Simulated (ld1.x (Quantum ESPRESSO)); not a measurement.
# BP86 ultrasoft dataset for magnesium (Mg), scalar-relativistic all-electron reference.

ld1.x (Quantum ESPRESSO) 7.5 was run on this input:

```
&input
   title='Mg', zed=12., rel=1, dft='BP', iswitch=3,
   config='[Ne] 3s0.5 3p0',
   nld=2, rlderiv=1.50, eminld=-9.0, emaxld=5.0, deld=0.04
 /
 &inputp
   pseudotype=3, tm=.true., lloc=-1, rcloc=1.10,
   nlcc=.true.,
   which_augfun='PSQ', rmatch_augfun_nc=.true.,
   file_pseudopw='Mg.UPF', file_wfcaegen='ae.wfc', file_wfcncgen='nc.wfc', file_beta='beta', file_chi='chi', file_wfcusgen='us.wfc'
 /
4
2S  1  0   2.00   0.00  1.05  1.25  0.0
3S  2  0   0.50   0.00  1.05  1.25  0.0
2P  2  1   6.00   0.00  1.20  1.35  0.0
3P  3  1   0.00   0.00  1.20  1.35  0.0
 &test
   configts(1)='2s2 2p6 3s0.5 3p0'
 /
```

Command:

```bash
ld1.x < Mg.in > Mg.out
```

The program printed (shortened: banner, matrices, multipoles, cross overlaps and the repeated all-electron block are left out):

```
Program LD1 v.7.5
     --------------------------- All-electron run ----------------------------

     Mg
     scalar relativistic calculation

     atomic number is 12.00
     dft =BP   lsd =0 sic =0 latt =0  beta=0.20 tr2=1.0E-14
     Exchange-correlation= BP
                           (   1   1   1   1   0   0   0)
     mesh =1129 r(mesh) = 100.99726 a.u. xmin = -7.00 dx = 0.01250
     1 Ry =  13.60569312 eV, c = 137.03599908

     n l     nl                  e(Ry)          e(Ha)          e(eV)
     1 0     1S 1( 2.00)       -93.7278       -46.8639     -1275.2317
     2 0     2S 1( 2.00)        -6.9360        -3.4680       -94.3691
     2 1     2P 1( 6.00)        -4.4919        -2.2459       -61.1152
     3 0     3S 1( 0.50)        -1.1042        -0.5521       -15.0239
     3 1     3P 1( 0.00)        -0.7566        -0.3783       -10.2943

     final scf error:  6.3E-15 reached in  24 iterations

     Etot =    -399.759223 Ry,    -199.879611 Ha,   -5439.001311 eV

     Ekin =     400.277975 Ry,     200.138988 Ha,    5446.059293 eV
     Encl =    -947.892054 Ry,    -473.946027 Ha,  -12896.728398 eV
     Eh   =     180.232743 Ry,      90.116371 Ha,    2452.191390 eV
     Exc  =     -32.377887 Ry,     -16.188944 Ha,    -440.523596 eV

     normalization and overlap integrals

     s(1S/1S) =  1.000000  <r> =   0.1306  <r2> =    0.0230  r(max) =   0.0854
     s(2S/2S) =  1.000000  <r> =   0.6957  <r2> =    0.5825  r(max) =   0.5434
     s(2P/2P) =  1.000000  <r> =   0.6855  <r2> =    0.6021  r(max) =   0.4796
     s(3S/3S) =  1.000000  <r> =   2.6636  <r2> =    8.1487  r(max) =   2.2878
     s(3P/3P) =  1.000000  <r> =   3.2201  <r2> =   11.9819  r(max) =   2.7596

     ------------------------ End of All-electron run ------------------------

     --------------------- Generating US pseudopotential ---------------------

      Generating local potential from pseudized AE potential:
      Matching radius rcloc =   1.1000

      Local pseudo, rcloc= 1.094 Estimated cut-off energy=    19.50 Ry

      Computing core charge for nlcc:

       r > 0.19 : true rho core
       r < 0.19 : rho core = a sin(br)/r    a=  47.11  b=  13.08

      Integrated core pseudo-charge :   1.09
      Wfc-us  2S rcutus= 1.240  Estimated cut-off energy=    34.49 Ry
      Wfc-us  3S rcutus= 1.240  Estimated cut-off energy=    72.55 Ry
      Wfc-us  2P rcutus= 1.337  Estimated cut-off energy=    46.59 Ry
      Wfc-us  3P rcutus= 1.337  Estimated cut-off energy=    90.63 Ry

     Q pseudized with Bessel functions
     Expected ecutrho=     202.1603 due to l1=  1   l2=  1

     ------------------- End of pseudopotential generation -------------------

     Computing logarithmic derivative in   1.50511
     Computing logarithmic derivative in   1.50511
     Computing the partial wave expansion
     R is outside the sphere for l=    0 j= 0.00
     R is outside the sphere for l=    0 j= 0.00
     R is outside the sphere for l=    1 j= 0.00
     R is outside the sphere for l=    1 j= 0.00

     ---------------------- Testing the pseudopotential ----------------------

     Mg
     scalar relativistic calculation

     atomic number is 12.00   valence charge is 10.00
     dft =BP   lsd =0 sic =0 latt =0  beta=0.20 tr2=1.0E-14
     mesh =1129 r(mesh) = 100.99726 xmin = -7.00 dx = 0.01250

     n l     nl             e AE (Ry)        e PS (Ry)    De AE-PS (Ry)
     1 0     2S   1( 2.00)       -6.93600       -6.93596       -0.00004
     2 1     2P   1( 6.00)       -4.49189       -4.49186       -0.00003
     2 0     3S   1( 0.50)       -1.10424       -1.10423       -0.00001
     3 1     3P   1( 0.00)       -0.75662       -0.75661       -0.00001

     eps = 1.8E-15  iter =  4

     Etot =    -399.759223 Ry,    -199.879611 Ha,   -5439.001311 eV
     Etotps =  -130.488589 Ry,     -65.244295 Ha,   -1775.387702 eV

     Ekin =      26.564058 Ry,      13.282029 Ha,     361.422427 eV
     Encl =    -237.612270 Ry,    -118.806135 Ha,   -3232.879633 eV
     Ehrt =      88.802423 Ry,      44.401212 Ha,    1208.218520 eV
     Ecxc =     -22.347161 Ry,     -11.173580 Ha,    -304.048613 eV
     (Ecc =      -4.872451 Ry,      -2.436226 Ha,     -66.293077 eV)
     Epseu=      14.104360 Ry,       7.052180 Ha,     191.899598 eV

     ---------------------- End of pseudopotential test ----------------------
```

The ghost test of this file was not conclusive. Its overlap operator is not positive definite in a basis up to 400 Ry (lowest eigenvalue s -0.55), so the file is unfit for use: the generalised eigenproblem breaks down once the basis is large enough, and its test numbers describe a broken file.

Generation and configuration tests took about 1.3 s on one core of a shared server CPU.
